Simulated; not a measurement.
All-electron atom: Md+ in [Rn] 5f13 7s1.

All-electron calculation, non-relativistic Kohn-Sham, PBEsol, spin-polarised, spherical densities, point nucleus; open shells are filled with parallel spins first (spin-orbit coupling, left out, can overturn this in heavy ions); relativity is left out, which matters for an element this heavy. Program: a radial shooting solver on a logarithmic mesh with Libxc functionals.

Energy parts (eV):
part                       energy
total                  -871579.12
kinetic                 871404.88
electron-nucleus      -2068433.09
Hartree                 339119.04
exchange-correlation    -13669.95

Orbitals (lengths in bohr, moments of r in powers of bohr; r(max) is where P^2 peaks; r(90%) holds 90 % of the orbital's charge):
orbital  occ.  eigenvalue (eV)       <r^4>   <1/r>  r(90%)    r(max)
1s up       1        -121918.5   2.250e-07   100.4  0.0266  0.009940
1s down     1        -121918.5   2.250e-07   100.4  0.0266  0.009940
2s up       1        -21548.04  0.00003466   23.91  0.0955   0.05364
2s down     1        -21548.02  0.00003466   23.91  0.0955   0.05364
2p up       3        -20916.14  0.00002136   23.96  0.0847   0.04146
2p down     3        -20916.12  0.00002136   23.96  0.0847   0.04146
3s up       1        -5594.522    0.001083   9.494   0.224    0.1441
3s down     1        -5594.316    0.001083   9.494   0.224    0.1441
3p up       3        -5278.471   0.0009297   9.466   0.217    0.1348
3p down     3        -5278.279   0.0009297   9.466   0.217    0.1347
3d up       5        -4687.279   0.0005813   9.430   0.194    0.1046
3d down     5        -4687.133   0.0005812   9.430   0.194    0.1046
4s up       1        -1476.762     0.01954   4.381   0.460    0.3106
4s down     1        -1476.665     0.01953   4.381   0.460    0.3106
4p up       3        -1325.897     0.01968   4.311   0.461    0.3064
4p down     3        -1325.795     0.01968   4.312   0.461    0.3064
4d up       5        -1043.085     0.01943   4.176   0.462    0.2926
4d down     5        -1042.970     0.01943   4.176   0.462    0.2926
4f up       7        -647.1002     0.01737   3.972   0.451    0.2436
4f down     7        -646.9328     0.01736   3.972   0.451    0.2436
5s up       1        -323.8894      0.3147   2.093   0.917    0.6228
5s down     1        -323.2695      0.3145   2.093   0.917    0.6227
5p up       3        -261.9734      0.3699   2.004   0.957    0.6371
5p down     3        -261.3385      0.3696   2.005   0.957    0.6369
5d up       5        -151.7521      0.5603   1.806    1.06    0.6711
5d down     5        -151.0920      0.5604   1.807    1.06    0.6709
5f up       7         -21.1655       2.997   1.331    1.57    0.7745
5f down     6         -20.5345       3.024   1.329    1.58    0.7744
6s up       1         -46.0223       9.320  0.8566    2.15     1.347
6s down     1         -45.6153       9.331  0.8551    2.15     1.349
6p up       3         -29.4367       16.56  0.7492    2.48     1.480
6p down     3         -29.0656       16.39  0.7488    2.47     1.482
6d up       0          -7.8050       165.1  0.4555    4.45     2.094
6d down     0          -7.2266       137.3  0.4694    4.24     2.067
7s up       1          -8.2581       517.2  0.2994    5.89     3.665
7p up       0          -5.5672        1140  0.2463    7.19     4.392

The highest occupied level is 7s up at -8.258 eV. The electron density at the nucleus is 7.456e+05 e/bohr^3. For comparison, the ionisation energy in NIST's Atomic Spectra Database is 12.4 eV (semi-empirical). In exact Kohn-Sham theory the highest level is minus the ionisation energy, but local and semilocal functionals leave it too shallow, through self-interaction and a potential that decays too fast; potentials with the right tail come closer.

The run behind this needed 0.39 s on one thread (processor not recorded).
